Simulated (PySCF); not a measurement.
CH4GeO, SMILES C[O][GeH] (connectivity only; charge and spin as stated), neutral, multiplicity 1. Atoms are numbered in the order given.

```xyz
7

Ge    -0.0121     0.8078     0.0000
H     -1.5792     0.4325     0.0000
O      0.5667    -0.8667     0.0000
C     -0.2192    -2.0439     0.0000
H      0.0189    -2.6371     0.8878
H      0.0189    -2.6371    -0.8878
H     -1.2900    -1.8113     0.0000
```

Geometry: ωB97X-D3(BJ)/def2-TZVP.

Level of theory: CAM-B3LYP/def2-TZVPD (PySCF).

ESP charges are fitted to the potential on shells at 1.4 to 2.0 van der Waals radii. Atomic charges (e):

| atom | IAO | meta-Löwdin | ESP fit |
|---|---|---|---|
| Ge1 | 0.51 | 0.47 | 0.17 |
| H2 | (withheld) | -0.14 | -0.06 |
| O3 | (withheld) | -0.54 | -0.36 |
| C4 | -0.19 | -0.12 | 0.27 |
| H5 | (withheld) | 0.11 | 0.00 |
| H6 | (withheld) | 0.11 | 0.00 |
| H7 | (withheld) | 0.10 | -0.03 |

Problem. Complete the blanks. (The exact figures need the calculation; the answer reports its results.)

Solution. 
- H2, IAO: -0.16
- O3, IAO: -0.57
- H5, IAO: 0.14
- H6, IAO: 0.14
- H7, IAO: 0.13
